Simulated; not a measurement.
`N#C[SiH2]Cl` + `COC(C)C` → `COC(C)(C)C#N` + `[SiH3]Cl`  (formal exchange of groups at a C–Si bond)

Gas-phase electronic energies from the program, PBE0-D4/def2-TZVP geometries. CCSD(T)/CBS adds triple-zeta CCSD(T) − MP2 to the extrapolated MP2 energy (def2 sets, frozen cores). This one scheme is used for every species. One conformer a species, not always the lowest.

```
       species  SCS-MP2/def2-QZVPP energy (Eh)
 `N#C[SiH2]Cl`                      -842.74324
     `COC(C)C`                      -233.26617
`COC(C)(C)C#N`                      -325.36149
    `[SiH3]Cl`                      -750.63139
```

Q: Work out ΔE.

A: ΔE = (-325.36149) + (-750.63139) − (-842.74324) − (-233.26617) = 0.01653 Eh = +43.4 kJ/mol. CCSD(T)/CBS gives +42.5 kJ/mol.

Largest T1 diagnostic among the species: 0.012.

At CCSD(T), def2-SVP lies −10.3 kJ/mol from the extrapolated value and def2-TZVPP −2.1 kJ/mol. The D4 term adds −5.2 kJ/mol with B3LYP and −3.1 kJ/mol with PBE0; it sums over pairs of atoms, weighted by their polarisabilities, and B3LYP, whose exchange is more repulsive, gets the larger term.

B3LYP here is the variant with VWN-RPA as its local correlation; programs differ in this.

Wall-clock times of runs on species here: PBE0-D4/def2-TZVP vibrational analysis (4 runs), 13 s to 3.2 min each. They ran on 2 to 4 threads of AMD EPYC 7R13 or Arm Neoverse V2 (where recorded), plus one NVIDIA H100 GPU for one of the runs. Some shared hosts and GPUs; development build.
